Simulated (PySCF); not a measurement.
**Spin-rotation constants: `C1C[C@H]2CCN(C2)[SiH2]1`, C$_{6}$H$_{13}$NSi**

Geometry (Å), atoms numbered from 1 in this order:
```xyz
21

C     1.7418   -0.5182    0.1077
C     0.8211   -1.0189   -1.0147
C    -0.6516   -0.6107   -0.8718
C    -1.2375   -0.9052    0.5207
C    -1.2716    0.4770    1.2133
N    -0.4590    1.3553    0.3894
C    -0.7964    0.9145   -0.9525
Si    1.2590    1.2515    0.6384
H     1.6521   -1.1842    0.9686
H     2.7755   -0.5982   -0.2287
H     0.8818   -2.1107   -1.0734
H     1.1801   -0.6258   -1.9702
H    -1.2227   -1.1072   -1.6608
H    -2.2391   -1.3277    0.4449
H    -0.6170   -1.6085    1.0725
H    -2.2957    0.8680    1.2247
H    -0.9030    0.4490    2.2373
H    -1.8339    1.1937   -1.1701
H    -0.1480    1.3714   -1.6979
H     1.5119    1.4835    2.0583
H     1.8431    2.2686   -0.2362
```

Level of theory: GIAO PBE0/pcSseg-1 magnetisability, rotational g tensor and spin-rotation constants, non-relativistic, gas phase (PySCF 2.14.0). Geometry: GFN2-xTB.

Give the nuclear spin-rotation constants along the inertial axes (H = +C I·J) beside the isotropic shieldings.

Rotational constants 2.3636, 2.0443, 1.5372 GHz. A star marks the isotopologue with that one atom substituted, in its own axes.
| atom | isotope | Caa (kHz) | Cbb (kHz) | Ccc (kHz) | mean (kHz) | σ (ppm) |
| --- | --- | --- | --- | --- | --- | --- |
| N6 | 14N | 0.147 | 0.090 | 0.060 | 0.099 | 216.7 |
| H9 | 1H | -0.276 | -0.219 | 0.028 | -0.156 | 30.9 |
| H10 | 1H | -0.068 | -0.124 | -0.190 | -0.128 | 31.3 |
| H11 | 1H | -0.233 | -0.024 | -0.109 | -0.122 | 29.8 |
| H12 | 1H | -0.239 | -0.183 | 0.011 | -0.137 | 29.9 |
| H13 | 1H | -0.066 | -0.127 | -0.141 | -0.111 | 29.8 |
| H14 | 1H | 0.081 | -0.232 | -0.164 | -0.105 | 29.9 |
| H15 | 1H | -0.213 | -0.181 | -0.016 | -0.137 | 30.1 |
| H16 | 1H | -0.059 | -0.102 | -0.133 | -0.098 | 28.7 |
| H17 | 1H | -0.167 | -0.180 | -0.002 | -0.116 | 28.4 |
| H18 | 1H | -0.008 | -0.178 | -0.119 | -0.102 | 29.0 |
| H19 | 1H | -0.121 | -0.217 | -0.017 | -0.118 | 28.8 |
| H20 | 1H | -0.173 | -0.101 | -0.017 | -0.097 | 27.2 |
| H21 | 1H | -0.121 | -0.190 | 0.026 | -0.095 | 27.0 |
| C1 | 13C* | 0.275 | 0.264 | 0.203 | 0.247 | 179.4 |
| C2 | 13C* | 0.391 | 0.342 | 0.261 | 0.331 | 151.6 |
| C3 | 13C* | 0.477 | 0.336 | 0.232 | 0.348 | 148.7 |
| C4 | 13C* | 0.434 | 0.297 | 0.240 | 0.323 | 155.8 |
| C5 | 13C* | 0.485 | 0.408 | 0.278 | 0.390 | 133.1 |
| C7 | 13C* | 0.549 | 0.381 | 0.306 | 0.412 | 126.3 |
| Si8 | 29Si* | -1.351 | -1.276 | -0.971 | -1.199 | 368.2 |

For the geometry as given, no vibrational averaging.

How do the rotational constants and the g tensor change when H9, H10, H11, H12, H13, H14, H15, H16, H17, H18, H19, H20, H21 are replaced by deuterium?

Constants 1.9064, 1.6648, 1.2888 GHz; g -0.0124, -0.0086, -0.0148, against -0.0152, -0.0104, -0.0177 before.

Time and hardware: the PySCF run behind this (21 atoms in its input) took 45 s of wall time on one thread of Arm Neoverse V2, with a peak memory of 1 GiB. The host was shared, so the time is rough.
